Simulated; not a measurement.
Reactions of `N#COBO`.

Gas-phase electronic energies from the program, PBE0-D4/def2-TZVP geometries. CCSD(T)/CBS is the MP2 limit (def2-TZVPP, def2-QZVPP) plus CCSD(T) − MP2 in def2-TZVPP, frozen cores. This one scheme is used for every species. One conformer a species, not always the lowest.

```
                                               reaction  CCSD(T)/CBS(def2) (eV)
                        `N#COBO` + H₂O → `OBO` + `N#CO`                   -0.08
                    `N#COBO` + `OCS` → `OBSCO` + `N#CO`                    0.43
                          `N#COBO` + H₂ → `C#N` + `OBO`                       ?
                    `N#COBO` + `OCF` → `OBOCF` + `N#CO`                   -0.04
`N#COBO` + `F[SiH2][SiH3]` → `OB[SiH2][SiH2]F` + `N#CO`                    1.45
  `N#COBO` + `FC([SiH3])Cl` → `OBC(F)Cl` + `N#CO[SiH3]`                    0.06
              `N#COBO` + `C=NCS` → `OB/C=N/CS` + `N#CO`                       ?
```

Q: Fill in the missing values. (An estimate is asked.)

A: Computed: `N#COBO` + H₂ → `C#N` + `OBO`: -1.28 eV; `N#COBO` + `C=NCS` → `OB/C=N/CS` + `N#CO`: +1.18 eV.

Largest T1 diagnostic: 0.015, for `N#COBO`.

Wall times of runs on species here: PBE0-D4/def2-TZVP vibrational analysis (13 runs), 0.15 s to 2.3 min each. They ran on 2 threads of various AMD EPYC, Arm Neoverse and Intel Xeon processors (where recorded). Some shared hosts; development build.
